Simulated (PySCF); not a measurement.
All values below come from PBE-D3(BJ)/def2-TZVP (PySCF).

```python
import json, numpy as np
from pyscf import gto, dft
from fastk import lowrank_exchange
atoms = """
N     -0.517414     0.002965     0.001693
C      0.733957    -0.479269    -0.008000
O      1.788225     0.099323    -0.004604
H     -0.701474     1.009956     0.014138
H     -1.303295    -0.632975    -0.003226
"""
def scf(charge, spin, dm0=None):
    mol = gto.M(atom=atoms, basis='def2-tzvp', ecp={}, charge=charge, spin=spin, verbose=4, max_memory=5040)
    mf = dft.KS(mol, xc='pbe').density_fit(auxbasis="def2-universal-jkfit")
    mf.disp = 'd3bj'
    mf.grids.level = 3
    mf.conv_tol = 1e-8
    mf.max_cycle = 60
    mf.kernel(dm0)
    if not mf.converged:
        mf = mf.newton().run(mf.mo_coeff, mf.mo_occ).undo_soscf()
    return mf
mf = scf(0, 1)
lowrank_exchange(mf)  # same exchange matrices as the stock routine, built faster for response steps
mo, _, stable, _ = mf.stability(return_status=True)
if not stable:
    mf.kernel(mf.make_rdm1(mo, mf.mo_occ))
e, occ = np.ravel(mf.mo_energy), np.ravel(mf.mo_occ)
ev = 27.211386245988
occupied, empty = np.sort(e[occ > 0]) * ev, np.sort(e[occ == 0]) * ev
print("highest occupied levels (eV):", np.round(occupied[-6:], 3))
print("lowest empty levels (eV):", np.round(empty[:6], 3))
res = dict(converged=bool(mf.converged), energy=mf.e_tot, dispersion=float(mf.get_dispersion()) if mf.do_disp() else 0.0, nlc=bool(mf.do_nlc()), nao=mf.mol.nao, cycles=mf.cycles,
           occupied=occupied[-8:].tolist(), empty=empty[:8].tolist(), dipole=mf.dip_moment().tolist(), s2=float(mf.spin_square()[0]),
           mulliken=mf.mulliken_pop(verbose=3)[1].tolist(), meta_lowdin=mf.mulliken_meta(verbose=3)[1].tolist())
res["spin_pop"] = mf.mulliken_spin_pop(verbose=3)[1].tolist()
json.dump(res, open("result.json", "w"))
```

Output (fastk is a local helper that only speeds up exchange builds; the second block of atomic charges is the meta-Löwdin one):

```
nuclear repulsion = 64.1383859300126
number of shells = 41
number of NR pGTOs = 154
number of NR cGTOs = 105
basis = def2-tzvp
ecp = {}

******** <class 'pyscf.df.df_jk.DFUKS'> ********
method = DFUKS
initial guess = minao
damping factor = 0
level_shift factor = 0
DIIS = <class 'pyscf.scf.diis.CDIIS'>
diis_start_cycle = 1
diis_space = 8
diis_damp = 0
SCF conv_tol = 1e-08
SCF conv_tol_grad = None
SCF max_cycles = 60
direct_scf = False
number electrons alpha = 12  beta = 11
XC library pyscf.dft.libxc version 7.1.2
    S. Lehtola, C. Steigemann, M. J. T. Oliveira, and M. A. L. Marques,  SoftwareX 7, 1–5 (2018)
XC functionals = pbe
    J. P. Perdew, K. Burke, and M. Ernzerhof,  Phys. Rev. Lett. 77, 3865 (1996)
    J. P. Perdew, K. Burke, and M. Ernzerhof,  Phys. Rev. Lett. 78, 1396 (1997)
    J. P. Perdew, K. Burke, and M. Ernzerhof,  Phys. Rev. Lett. 77, 3865 (1996)
    J. P. Perdew, K. Burke, and M. Ernzerhof,  Phys. Rev. Lett. 78, 1396 (1997)
radial grids:
    Treutler-Ahlrichs [JCP 102, 346 (1995); DOI:10.1063/1.469408] (M4) radial grids

becke partition: Becke, JCP 88, 2547 (1988); DOI:10.1063/1.454033
grids dens level: 3
symmetrized grids: False
small_rho_cutoff = 0
tot grids = 61720
Calc dispersion correction with DFTD3.
Parameters: xc=pbe, version=d3bj, atm=False
init E= -169.459903909586
  alpha nocc = 12  HOMO = -0.189881248795142  LUMO = -0.053535344681432
  beta  nocc = 11  HOMO = -0.320106433334203  LUMO = -0.18988124879515

WARN: HOMO -0.189881248795142 >= LUMO -0.18988124879515

cycle= 1 E= -169.000257124725  delta_E= 0.46  |g|= 0.576  |ddm|= 1.41
  alpha nocc = 12  HOMO = -0.0548810593423354  LUMO = 0.0253973556312239
  beta  nocc = 11  HOMO = -0.165528795071893  LUMO = -0.0404845779442056
  HOMO = -0.0548810593423  LUMO = -0.0404845779442  gap/eV = 0.39175
cycle= 2 E= -167.430521311876  delta_E= 1.57  |g|= 1.88  |ddm|= 4.16
  alpha nocc = 12  HOMO = -0.158662917021537  LUMO = 0.0131436946713117
  beta  nocc = 11  HOMO = -0.236166393952772  LUMO = -0.101749765388977
  HOMO = -0.158662917022  LUMO = -0.101749765389  gap/eV = 1.54869
cycle= 3 E= -169.099764044635  delta_E= -1.67  |g|= 0.252  |ddm|=  3.9
  alpha nocc = 12  HOMO = -0.17465074902432  LUMO = -0.00790140550471803
  beta  nocc = 11  HOMO = -0.282862396137507  LUMO = -0.116492991887792
  HOMO = -0.174650749024  LUMO = -0.116492991888  gap/eV = 1.58255
cycle= 4 E= -169.119137578451  delta_E= -0.0194  |g|= 0.153  |ddm|= 0.22
  alpha nocc = 12  HOMO = -0.177017018147517  LUMO = -0.00671966619957726
  beta  nocc = 11  HOMO = -0.266157360382689  LUMO = -0.116341385211182
  HOMO = -0.177017018148  LUMO = -0.116341385211  gap/eV = 1.65107
cycle= 5 E= -169.127781981715  delta_E= -0.00864  |g|= 0.0369  |ddm|= 0.0907
  alpha nocc = 12  HOMO = -0.169195852977481  LUMO = 0.000834729639804894
  beta  nocc = 11  HOMO = -0.262943288993043  LUMO = -0.108582937118584
  HOMO = -0.169195852977  LUMO = -0.108582937119  gap/eV = 1.64936
cycle= 6 E= -169.128378841318  delta_E= -0.000597  |g|= 0.0116  |ddm|= 0.06
  alpha nocc = 12  HOMO = -0.170787031954724  LUMO = -0.000742180852973885
  beta  nocc = 11  HOMO = -0.263579440875247  LUMO = -0.109996168502928
  HOMO = -0.170787031955  LUMO = -0.109996168503  gap/eV = 1.65420
cycle= 7 E= -169.128449032322  delta_E= -7.02e-05  |g|= 0.00245  |ddm|= 0.0176
  alpha nocc = 12  HOMO = -0.170816695015542  LUMO = -0.000640504709911342
  beta  nocc = 11  HOMO = -0.263529875708841  LUMO = -0.109960370553019
  HOMO = -0.170816695016  LUMO = -0.109960370553  gap/eV = 1.65598
cycle= 8 E= -169.12845147715  delta_E= -2.44e-06  |g|= 0.000631  |ddm|= 0.00207
  alpha nocc = 12  HOMO = -0.170845648471332  LUMO = -0.00068584689353297
  beta  nocc = 11  HOMO = -0.26359504347846  LUMO = -0.109976872712807
  HOMO = -0.170845648471  LUMO = -0.109976872713  gap/eV = 1.65632
cycle= 9 E= -169.128451680646  delta_E= -2.03e-07  |g|= 0.000108  |ddm|= 0.000739
  alpha nocc = 12  HOMO = -0.170838333624037  LUMO = -0.000680073724615154
  beta  nocc = 11  HOMO = -0.263583027771396  LUMO = -0.10996968912433
  HOMO = -0.170838333624  LUMO = -0.109969689124  gap/eV = 1.65632
cycle= 10 E= -169.128451688271  delta_E= -7.63e-09  |g|= 2.83e-05  |ddm|= 0.000129
  alpha nocc = 12  HOMO = -0.170843468921159  LUMO = -0.000686356352878899
  beta  nocc = 11  HOMO = -0.263585795922758  LUMO = -0.109974923500843
  HOMO = -0.170843468921  LUMO = -0.109974923501  gap/eV = 1.65632
Extra cycle  E= -169.128451687248  delta_E= 1.02e-09  |g|= 6.45e-05  |ddm|= 7.93e-05
converged SCF energy = -169.128451687248  <S^2> = 0.75235758  2S+1 = 2.0023562
uhf_internal: lowest eigs of H = [0.57386826 0.57567913 0.58018215]
<class 'pyscf.df.df_jk.DFUKS'> wavefunction is stable in the internal stability analysis
highest occupied levels (eV): [-10.225  -9.394  -8.481  -7.263  -7.173  -4.649]
lowest empty levels (eV): [-2.993 -0.561 -0.025 -0.019  0.172  1.204]
Calc dispersion correction with DFTD3.
Parameters: xc=pbe, version=d3bj, atm=False
Dipole moment(X, Y, Z, Debye): -3.59800,  0.46444,  0.01711
 ** Mulliken atomic charges   ( Nelec_alpha | Nelec_beta ) **
charge of  0N =     -0.33512  (     3.64196      3.69316 )
charge of  1C =      0.07528  (     3.30928      2.61544 )
charge of  2O =     -0.21070  (     4.24030      3.97039 )
charge of  3H =      0.21696  (     0.43569      0.34735 )
charge of  4H =      0.25358  (     0.37277      0.37366 )
 ** Mulliken pop alpha/beta on meta-lowdin orthogonal AOs **
 ** Mulliken atomic charges   ( Nelec_alpha | Nelec_beta ) **
charge of  0N =     -0.38367  (     3.70789      3.67578 )
charge of  1C =      0.21200  (     3.20049      2.58751 )
charge of  2O =     -0.32700  (     4.30798      4.01902 )
charge of  3H =      0.23359  (     0.41673      0.34969 )
charge of  4H =      0.26508  (     0.36692      0.36800 )
 ** Mulliken Spin Density (per atom)  **
spin density of  0 N =     -0.05120
spin density of  1 C =      0.69384
spin density of  2 O =      0.26991
spin density of  3 H =      0.08834
spin density of  4 H =     -0.00089
```

Cost: about 2.3 core-minutes (a rough figure).
